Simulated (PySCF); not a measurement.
## Solvent effects on NMR parameters

Atom-mapped SMILES (the numbers label the heavy atoms): `[NH2:1][C@H:2]1[CH:3]=[CH:4][CH:5]=[CH:6][CH2:7]1` (H(Xn): hydrogen on atom n). Ha(C7) is cis to N1 on the ring; Hb(C7) is trans to N1 on the ring.

GIAO PBE0/pcSseg-1 in PySCF on one PBE0-D3(BJ)/def2-SVP conformer, non-relativistic, equivalent nuclei averaged. Solvents enter as an IEF-PCM continuum (chloroform with ε = 4.7, water with ε = 78.4) around the gas-phase geometry. Shifts are referred to TMS computed in the same medium.

In chloroform, δ in ppm: C3 144.4, C6 136.7, C5 133.3, C4 132.8, C2 51.3, C7 39.9, H(C5) 6.12, H(C4) 6.11, H(C6) 6.11, H(C3) 6.00, H(C2) 3.53, Hb(C7) 2.11, Ha(C7) 1.89, H(N1) 0.64. Dipole moment 1.78 D.

(1) How does each δ change in the more polar medium?

(2) Which nuclei move most (in ppm), and what does the model miss?

Answers

(1) 
```tsv
atoms	environment	Δδ, water
C3	alkene CH	+0.5
C6	alkene CH	+1.4
C5	alkene CH	-0.1
C4	alkene CH	+0.3
C2	allylic sp3 CH bonded to N	+0.3
C7	allylic sp3 CH2	-0.3
H(C5)	hydrogen on an alkene CH	+0.03
H(C4)	hydrogen on an alkene CH	+0.04
H(C6)	hydrogen on an alkene CH	+0.09
H(C3)	hydrogen on an alkene CH	-0.01
H(C2)	hydrogen on an allylic sp3 CH bonded to N	-0.02
Hb(C7)	hydrogen on an allylic sp3 CH2	+0.11
Ha(C7)	hydrogen on an allylic sp3 CH2	+0.04
H(N1)	hydrogen on an amine nitrogen	+0.14
```

Changes are relative to chloroform. The dipole moment becomes 1.98 D in water.

(2) C6 (alkene CH, +1.4 ppm) in water. A continuum only polarises the solute; specific hydrogen bonds, the anisotropy of aromatic solvents and changes of geometry or conformer are outside it.

Time and hardware: of two timed runs behind this (PBE0/pcSseg-1 NMR shielding; inputs of 16 atoms), the shorter needed 47 s of wall time and the longer 52 s, on one thread (processor not recorded).
